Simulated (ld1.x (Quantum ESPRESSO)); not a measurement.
lutetium (Lu) ultrasoft: all-electron and pseudo phase curves

lutetium (Lu), ultrasoft, made with ld1.x (Quantum ESPRESSO) 7.5 (PBE, scalar-relativistic). Core [Kr] 4d10, reference 4f14 5s2 5p6 5d1 6s1 6p0 (charge +1). Waves: 5s (bound): rcut 1.70, rcutus 2.00 bohr; 6s (bound): rcut 1.70, rcutus 2.00 bohr; 5p (bound): rcut 1.80, rcutus 2.15 bohr; 6p (bound, empty): rcut 1.80, rcutus 2.15 bohr; 5d (bound): rcut 2.05, rcutus 2.45 bohr; 5d channel at 1.8 Ry: rcut 2.05, rcutus 2.45 bohr; 4f (bound): rcut 0.60, rcutus 0.80 bohr; 4f channel at -0.8 Ry: rcut 0.60, rcutus 0.80 bohr. Local part: all-electron potential smoothed inside 0.75 bohr (lloc = -1). Core correction: Bessel-smoothed model core inside 0.65 bohr. Augmentation charge: built from norm-conserving waves at rcut, not smoothed further.

The phase is arctan(r·u′/u) with u = r·R(r), unwrapped; energies in Ry, scanned from -7 to 5 Ry. A pole is an energy at which the radial function vanishes at the test radius. The pseudo phase is shifted by a multiple of π to meet the all-electron one at the reference energy, and phase errors are pseudo minus all-electron; the curves can meet again beyond the range given. Levels narrower than the energy grid can be missing from the lists of poles.

Task: For each channel, where are the poles, and over which energies does the pseudopotential scatter like the atom?

Result:

| channel | radius (bohr) | reference energy (Ry) | poles, all-electron | poles, pseudo | unbroken range about the reference energy with phases within 0.05 rad | phase error 1 Ry above the reference energy (rad) |
| --- | --- | --- | --- | --- | --- | --- |
| s | 2.63 | -0.75 | -4.93, 2.48 | -4.98, 4.12 | not even at the reference energy | +0.650 |
| p | 2.63 | -0.44 | -2.64, 4.18 | -2.69 | not even at the reference energy | +0.712 |
| d | 2.63 | -0.58 | 0.35 | -0.42, 0.23, 0.69 | not even at the reference energy | -3.200 |
| f | 2.63 | -1.20 | -1.18, 3.76 | -1.24, 3.70 | not even at the reference energy | -0.007 |

A Bessel basis up to 400 Ry misses an occupied level by 0.07 Ry, so cutoffs and ghosts were not judged. Its overlap operator is not positive definite in a basis up to 400 Ry (lowest eigenvalue s -0.47, p -1.13, d -2.57), so the file is unfit for use: the generalised eigenproblem breaks down once the basis is large enough, and its test numbers describe a broken file. The potential misses its own reference levels by up to 0.9 eV.

Phases in the p channel:

```json
{"E (Ry)": "-7.00", "all-electron": "1.410", "pseudo": "1.411"}
{"E (Ry)": "-6.48", "all-electron": "1.401", "pseudo": "1.403"}
{"E (Ry)": "-5.96", "all-electron": "1.391", "pseudo": "1.393"}
{"E (Ry)": "-5.44", "all-electron": "1.379", "pseudo": "1.380"}
{"E (Ry)": "-4.92", "all-electron": "1.362", "pseudo": "1.364"}
{"E (Ry)": "-4.40", "all-electron": "1.338", "pseudo": "1.341"}
{"E (Ry)": "-3.88", "all-electron": "1.296", "pseudo": "1.299"}
{"E (Ry)": "-3.36", "all-electron": "1.178", "pseudo": "1.167"}
{"E (Ry)": "-2.84", "all-electron": "-1.224", "pseudo": "-1.372"}
{"E (Ry)": "-2.32", "all-electron": "-1.705", "pseudo": "-1.710"}
{"E (Ry)": "-1.80", "all-electron": "-1.791", "pseudo": "-1.791"}
{"E (Ry)": "-1.28", "all-electron": "-1.861", "pseudo": "-1.855"}
{"E (Ry)": "-0.76", "all-electron": "-1.951", "pseudo": "-1.903"}
{"E (Ry)": "-0.24", "all-electron": "-2.106", "pseudo": "-1.963"}
{"E (Ry)": "0.28", "all-electron": "-2.461", "pseudo": "-2.063"}
{"E (Ry)": "0.80", "all-electron": "-3.338", "pseudo": "-2.245"}
{"E (Ry)": "1.32", "all-electron": "-4.103", "pseudo": "-2.615"}
{"E (Ry)": "1.84", "all-electron": "-4.396", "pseudo": "-3.297"}
{"E (Ry)": "2.36", "all-electron": "-4.529", "pseudo": "-3.918"}
{"E (Ry)": "2.88", "all-electron": "-4.606", "pseudo": "-4.233"}
{"E (Ry)": "3.40", "all-electron": "-4.657", "pseudo": "-4.392"}
{"E (Ry)": "3.92", "all-electron": "-4.696", "pseudo": "-4.485"}
{"E (Ry)": "4.44", "all-electron": "-4.728", "pseudo": "-4.545"}
{"E (Ry)": "4.96", "all-electron": "-4.757", "pseudo": "-4.588"}
```

Time and hardware: the run behind this took 3.8 s of wall time on one thread (processor not recorded).
